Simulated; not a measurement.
Results of a calculation; reference values are marked as such.
Question: Bh VI, 102 electrons, occupied as [Rn] 5f14 6d2. Code: a radial shooting solver on a logarithmic mesh with Libxc functionals. Model: Dirac Kohn-Sham, PBE, spin-unpolarised, spherical densities, point nucleus; open shells are shared between the two j in proportion to 2j + 1.

Spin-orbit splittings of the eigenvalues, e(l+1/2) - e(l-1/2), with zeta = 2 splitting/(2l+1) and mean radii in bohr:

| shell | occ. | splitting (eV) | zeta (eV) | <r> j=l-1/2 | <r> j=l+1/2 |
|---|---|---|---|---|---|
| 2p | 6 | 8421 | 5614 | 0.03450 | 0.04706 |
| 3p | 6 | 2016 | 1344 | 0.1074 | 0.1297 |
| 3d | 10 | 362.2 | 144.9 | 0.1109 | 0.1171 |
| 4p | 6 | 563.5 | 375.7 | 0.2445 | 0.2860 |
| 4d | 10 | ? | ? | 0.2781 | 0.2894 |
| 4f | 14 | 27.33 | 7.809 | 0.2696 | 0.2749 |
| 5p | 6 | 154.8 | 103.2 | 0.5077 | 0.5920 |
| 5d | 10 | 22.32 | 8.930 | 0.6345 | 0.6612 |
| 5f | 14 | 4.118 | 1.177 | 0.8156 | 0.8363 |
| 6p | 6 | 28.97 | 19.31 | 1.133 | 1.357 |
| 6d | 2 | 2.624 | 1.049 | 1.711 | 1.788 |

Estimate the 4d splitting.

Answer: 94.83 eV (zeta = 37.93 eV).

Time and hardware: the calculation behind this took 0.25 s (wall time) on one thread (processor not recorded).
